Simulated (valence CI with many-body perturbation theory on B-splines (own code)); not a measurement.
# Energy levels of No⁹⁶⁺

Computed by valence CI with perturbative core correlation (CI+MBPT): four valence electrons over a frozen Dirac-Fock core [He], a basis of 11 s, 11 p, 9 d, 7 f, 5 g, 2 h, 1 i functions for each j, with the one-electron correlation potential Σ1, the two-electron term Σ2, the three-electron term Σ3, Breit, model QED; selected CI, second order for the rest (own B-spline code, finite nucleus).

The last digits are not significant, and no measured levels were compared; by estimate large intervals hold to a few tenths of a per cent, small ones and those within an open d or f shell to about a per cent. Among the levels kept, up to 330 cm⁻¹ of a level comes from second order outside the variational space, and about a tenth of that is noise between levels of different J, which matters for small intervals.

Levels 46 to 78 of 78, with energies above the lowest level, (2s^2 2p1/2^2) J=0. "Leading %" is the weight of the configuration and term that name the level; weights of strongly mixed levels are sums over their largest components and can fall short. In the jj column 3d3/2^4 stands for four electrons in 3d with j = 3/2. Lifetimes count E1, E2, E3, M1 and M2 decay at the calculated energies, and are blank where another channel may lead or the interval is too uncertain; long ones can be off by a factor of two.

```
No.  Configuration  Term  J  E (eV)  Leading %    Second component  Lifetime      g                    Leading jj
 46      2s.2p2.3s    3D  3   30542         66   34 % 2s.2p2.3s 5P   1.11 fs  1.369     2s 2p1/2 2p3/2 3s (100 %)
 47      2s.2p2.3s    3P  1   30552         62   22 % 2s.2p2.3s 5P    573 as  1.503      2s 2p1/2 2p3/2 3s (99 %)
 48      2s.2p2.3s    3D  2   30590         38   37 % 2s.2p2.3s 3P    590 as  1.157     2s 2p1/2 2p3/2 3s (100 %)
 49      2s.2p2.3p   5P°  1   30657         39  30 % 2s.2p2.3p 5D°   1.12 fs  1.814  2s 2p1/2 2p3/2 3p1/2 (100 %)
 50      2s.2p2.3p   5D°  2   30667         44  19 % 2s.2p2.3p 3D°    639 as  1.278  2s 2p1/2 2p3/2 3p1/2 (100 %)
 51      2s.2p2.3s    3D  1   30684         50   44 % 2s.2p2.3s 1P    467 as  0.755     2s 2p1/2 2p3/2 3s (100 %)
 52      2s.2p2.3s    3P  0   30686        100                        455 as            2s 2p1/2 2p3/2 3s (100 %)
 53      2s.2p2.3p   3D°  3   30694         32  29 % 2s.2p2.3p 3F°    437 as  1.147  2s 2p1/2 2p3/2 3p1/2 (100 %)
 54      2s.2p2.3s    1D  2   30702         41   35 % 2s.2p2.3s 3P    829 as  1.156     2s 2p1/2 2p3/2 3s (100 %)
 55      2s.2p2.3s    3P  1   30704         76   14 % 2s.2p2.3s 5P    911 as  1.522     2s 2p1/2 2p3/2 3s (100 %)
 56      2s.2p2.3p   3P°  2   30780         44  14 % 2s.2p2.3p 3D°    557 as  1.391  2s 2p1/2 2p3/2 3p1/2 (100 %)
 57      2s.2p2.3p   3D°  1   30823         58   7 % 2s.2p2.3p 5D°    394 as  0.862  2s 2p1/2 2p3/2 3p1/2 (100 %)
 58      2s.2p2.3p   3F°  2   30824         43  21 % 2s.2p2.3p 1D°    627 as  0.885  2s 2p1/2 2p3/2 3p1/2 (100 %)
 59      2s.2p2.3p   3P°  0   30824         50  27 % 2s.2p2.3p 5D°    362 as         2s 2p1/2 2p3/2 3p1/2 (100 %)
 60      2s.2p2.3p   1P°  1   30920         29  20 % 2s.2p2.3p 3D°    499 as  1.102   2s 2p1/2 2p3/2 3p1/2 (99 %)
 61      2s2.2p.4s   3P°  0   31194        100                       1.23 fs                2s^2 2p1/2 4s (100 %)
 62      2s2.2p.4s   3P°  1   31196         66  33 % 2s2.2p.4s 1P°   1.10 fs  1.266          2s^2 2p1/2 4s (99 %)
 63         2p3.3s   3P°  2   31199         49     23 % 2p3.3s 5S°   1.05 fs  1.440       2p1/2^2 2p3/2 3s (99 %)
 64         2p3.3s   1P°  1   31214         33     27 % 2p3.3s 3D°    547 as  1.093       2p1/2^2 2p3/2 3s (98 %)
 65      2s2.2p.4p    3D  1   31252         74   22 % 2s2.2p.4p 1P   1.90 fs  0.599      2s^2 2p1/2 4p1/2 (100 %)
 66      2s2.2p.4p    3P  0   31280         67   33 % 2s2.2p.4p 1S   1.94 fs             2s^2 2p1/2 4p1/2 (100 %)
 67         2p3.3p    3D  2   31339         26      20 % 2p3.3p 3F    263 as  1.106    2p1/2^2 2p3/2 3p1/2 (99 %)
 68         2p3.3p    3P  1   31341         33      19 % 2p3.3p 5P    259 as  1.425    2p1/2^2 2p3/2 3p1/2 (99 %)
 69      2s.2p2.4s    5P  1   31684         38   33 % 2s.2p2.4s 3S   1.17 fs  1.947         2s 2p1/2^2 4s (100 %)
 70      2s.2p2.4s    3P  0   31704         67   33 % 2s.2p2.4s 1S   1.14 fs                2s 2p1/2^2 4s (100 %)
 71      2s.2p2.4p   3P°  0   31745         55  38 % 2s.2p2.4p 5D°   1.86 fs             2s 2p1/2^2 4p1/2 (100 %)
 72      2s.2p2.4p   3P°  1   31747         33  19 % 2s.2p2.4p 5D°    686 as  1.281      2s 2p1/2^2 4p1/2 (100 %)
 73      2s2.2p.4p    3P  1   32090         50   30 % 2s2.2p.4p 3S   5.36 fs  1.507      2s^2 2p1/2 4p3/2 (100 %)
 74      2s2.2p.4p    3D  2   32091         50   33 % 2s2.2p.4p 1D   5.27 fs  1.127      2s^2 2p1/2 4p3/2 (100 %)
 75      2s2.2p.4d   3F°  2   32128         75  20 % 2s2.2p.4d 1D°   1.21 fs  0.725      2s^2 2p1/2 4d3/2 (100 %)
 76      2s2.2p.4d   3D°  1   32139         50  33 % 2s2.2p.4d 1P°    258 as  0.838      2s^2 2p1/2 4d3/2 (100 %)
 77      2s2.2p.3p    3D  3   32311         99                       11.0 fs  1.282       2s^2 2p3/2 3p3/2 (99 %)
 78      2s2.2p.3p    1P  1   32313         55   37 % 2s2.2p.3p 3S   11.4 fs  1.286       2s^2 2p3/2 3p3/2 (99 %)
```

Cost: the calculation behind this needed 3 min of wall time on one thread of Arm Neoverse V1. The host was shared with other jobs.
